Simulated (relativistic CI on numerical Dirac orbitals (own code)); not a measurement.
**Radial parameters of Db41+**

Calculated at this level of theory: Dirac-Coulomb-Breit CI, orbitals from a KLI potential per configuration, model QED (radiative potential, 1s self-energy scaled to tabulated hydrogen-like ionisation energies), unscaled Slater integrals (own radial code, finite nucleus).

Slater integrals F^k, G^k are unscaled and averaged over j, outside the closed core [Kr] 4d10; ζ comes from projecting the Hamiltonian with its Breit term on Σ l·s of the shell.

- 4f14 5s2 5p2: F^2(5p,5p) = 198990, ζ(5p) = 937320 cm⁻¹; <r>(5p) = 0.5203, <r^2>(5p) = 0.3038 (bohr units).
- 4f14 5s 5p3: F^2(5p,5p) = 199030, G^1(5s,5p) = 250870, ζ(5p) = 934780 cm⁻¹; <r>(5s) = 0.4784, <r^2>(5s) = 0.2556, <r>(5p) = 0.5202, <r^2>(5p) = 0.3036 (bohr units).
- 4f14 5s2 5p 5d: ζ(5p) = 938610, F^2(5p,5d) = 189540, G^1(5p,5d) = 234110, G^3(5p,5d) = 150030, ζ(5d) = 98550 cm⁻¹; <r>(5p) = 0.5203, <r^2>(5p) = 0.3038, <r>(5d) = 0.5577, <r^2>(5d) = 0.3502 (bohr units).

Averages of the first 10 configurations, taken without configuration mixing, which lowers the lowest level and can move excited configurations by several eV; other configurations of the list can lie among them:

```
 Configuration  Parity  States  Average energy above the lowest level (eV)
  4f14 5s2 5p2    even      15                                       231.7
   4f14 5s 5p3     odd      40                                       445.2
4f14 5s2 5p 5d     odd      60                                       459.0
      4f14 5p4    even      15                                       667.6
  4f14 5s2 5d2    even      45                                       689.0
4f14 5s2 5p 5f    even      84                                       657.9
4f14 5s 5p2 5d    even     300                                       669.0
4f14 5s2 5p 5g     odd     108                                       833.9
  4f14 5s2 5f2    even      91                                      1084.8
4f14 5s 5p2 5f     odd     420                                       868.4
```

The calculation behind this needed 1 s (wall time) on one thread (processor not recorded).
